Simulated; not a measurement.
Consider the ligand exchange at the Si–O bond: `CC(C)(C)O[Si]O` + HCl → `O[Si]Cl` + `CC(C)(C)O`.

Program: an electronic-structure code. Geometries: PBE0-D4/def2-TZVP. ΔE: electronic, gas phase. CCSD(T)/CBS is the MP2 limit (def2-TZVPP, def2-QZVPP) plus CCSD(T) − MP2 in def2-TZVPP, frozen cores. This one scheme is used for every species. DFT in def2-TZVPP. One conformer a species, not always the lowest.

```json
{"level": "LDA (SPW92)", "ΔE (kJ/mol)": "0.7"}
{"level": "ωB97M-V", "ΔE (kJ/mol)": "-1.5"}
{"level": "PBE-QIDH", "ΔE (kJ/mol)": "-2.4"}
{"level": "PBE", "ΔE (kJ/mol)": "-12.2"}
{"level": "r2SCAN", "ΔE (kJ/mol)": "-3.8"}
{"level": "r2SCAN0", "ΔE (kJ/mol)": "-4.8"}
{"level": "SCS-MP2/def2-TZVPP", "ΔE (kJ/mol)": "5.2"}
{"level": "CCSD(T)/def2-TZVPP", "ΔE (kJ/mol)": "5.8"}
```

Q: What does CCSD(T)/CBS give? (Estimate.)

A: Computed: +2.1 kJ/mol. The listed levels differ from it by -1.4, -3.6, -4.5, -14.3, -5.9, -6.9, 3.1, 3.7 kJ/mol.

Largest T1 diagnostic among the species: 0.014.

Leaving LDA and LC-ωPBE aside and taking each functional with its dispersion term where it has one, the values, not all of them listed here, spread over 11.8 kJ/mol, from PBE-D4 to CAM-B3LYP-D4. LDA lies +12.9 kJ/mol from PBE without D4. At CCSD(T), def2-SVP lies +3.7 kJ/mol from the extrapolated value and def2-TZVPP +3.7 kJ/mol.

CCSD(T)/CBS has its own doubt, a few kJ/mol and more with outer-core shells, so smaller differences from it don't rank the levels.

Wall-clock times of runs on species here (2 to 17 atoms): PBE-D4/def2-TZVPP single point (4 runs), 0.25 to 15 s each on 2 to 4 threads, plus one NVIDIA H100 GPU for one of the runs; MP2/def2-QZVPP single point (2 runs), 19 to 50 s each on 2 to 4 threads, plus one NVIDIA H100 GPU for one of the runs. They ran on AMD EPYC 7R13 or Arm Neoverse V1 (where recorded). Some hosts and some GPUs were shared, and the program was a development build.
